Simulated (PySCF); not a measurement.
Compound: ZnCl₄ (charge -2 and singlet state).
Bonds: Cl1–Zn2, Zn2–Cl3, Zn2–Cl4, Zn2–Cl5.

The closed-shell ground state was solved at several levels (PySCF, density fitting, gas phase, non-relativistic). Isolated species at its PBE0-D3(BJ)/def2-TZVP geometry, gas phase. Whether so highly charged an anion holds all its electrons in the gas phase wasn't checked; a finite basis holds them in any case. No counter-ion or solvent screens the charge of this multiply charged ion. Where the HOMO energy is positive, the finite basis confines the outermost electrons. No diffuse functions stand in pcSseg-2, which bears on an anion's orbital energies.

```csv
level,basis functions,total energy (Eh),HOMO (eV),LUMO (eV),gap (eV)
PBE0/pcSseg-2,245,-3619.7363,0.29,8.35,8.06
KT3/pcSseg-2,245,-3640.1358,1.64,7.55,5.91
B97-2/pcSseg-2,245,-3621.1690,0.56,8.35,7.79
```

**Question.** Estimate the row for wB97X-D/pcSseg-2, a basis of 245 functions; the other rows only guide the guess.

**Answer.** Total energy -3620.6463 Eh, HOMO -1.63 eV, LUMO 9.96 eV, gap 11.59 eV.

**Question.** Over all these levels, which gives the widest orbital gap and which the narrowest?

**Answer.** wB97X-D/pcSseg-2 (range-separated hybrid) has the widest, 11.59 eV, and KT3/pcSseg-2 (GGA) the narrowest, 5.91 eV. From the narrowest to the widest the HOMO moves by -3.27 eV and the LUMO by +2.41 eV.

**Question.** In the pcSseg-2 basis, how does the gap go with the fixed share of exact exchange?

**Answer.** KT3 (0 %) 5.91 eV; B97-2 (21 %) 7.79 eV; PBE0 (25 %) 8.06 eV. Each rise in the share widens the gap here.

The pairwise dispersion term of wB97X-D wasn't added to the energies; at a given geometry it leaves orbitals and properties as they are.

Wall times with 5 atoms in the input: KT3/pcSseg-2 NMR shielding, 20 s; B97-2/pcSseg-2 NMR shielding, 22 s; PBE0/pcSseg-2 NMR shielding, 27 s; wB97X-D/pcSseg-2 NMR shielding, 28 s. They ran on one thread of Intel Xeon 6975P-C. The times give a sense of scale, and aren't a controlled comparison. The hosts were shared with other jobs, which can slow a run.
